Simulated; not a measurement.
Frontier orbitals of `FC1(Br)CC1`.

```xyz
9

F    -0.4453   -1.1340    1.4544
C    -0.4588   -0.5579    0.2331
Br   -1.8089   -1.3339   -0.8755
C     0.8355   -0.1451   -0.3436
C    -0.1661    0.8864    0.1541
H     1.7090   -0.3290    0.2699
H     0.9815   -0.2473   -1.4103
H    -0.6972    1.4817   -0.5761
H     0.0504    1.3792    1.0940
```

The species carries charge 0 and has multiplicity 1. Correlated methods include outer-core shells of Br, which these sets cover unevenly. Scalar relativity is left out up to krypton. Geometry: relaxed with PBE0-D4/def2-TZVP. Basis def2-TZVPP, the Gaussian-basis code of the program.

| functional | HOMO (eV) | LUMO (eV) | gap (eV) |
| --- | --- | --- | --- |
| PBE | -6.48 | -1.19 | 5.29 |
| BLYP | -6.35 | -1.10 | 5.25 |
| PBE0 | -7.80 | -0.17 | 7.63 |
| r2SCAN0 | -7.98 | -0.02 | 7.96 |
| HSE06 (plane-wave form) | -7.40 | -0.56 | 6.84 |
| BHLYP | -8.99 | 0.90 | 9.89 |
| CAM-B3LYP | -9.18 | 0.94 | 10.12 |
| ωB97M-V | -10.05 | 1.90 | 11.95 |

From PBE to PBE0 the HOMO moves by −1.32 eV and the LUMO by +1.02 eV, and with ωB97M-V by −3.57 and +3.09 eV, so the gap grows from 5.29 to 11.95 eV with exact exchange. A positive LUMO is unbound and depends on the basis.

Wall times of runs on this molecule (9 atoms): PBE0-D4/def2-TZVPP single point, 1 s; B97M-V/def2-TZVPP single point, 2.5 s; wB97M-V/def2-TZVPP single point, 3.3 s; PBE0-D4/def2-TZVP relaxation, 8.5 s; PBE0-D4/def2-TZVP vibrational analysis, 48 s. They ran on 4 threads of AMD EPYC 9R45. The hosts were shared, so the times are rough. The program was a development build.
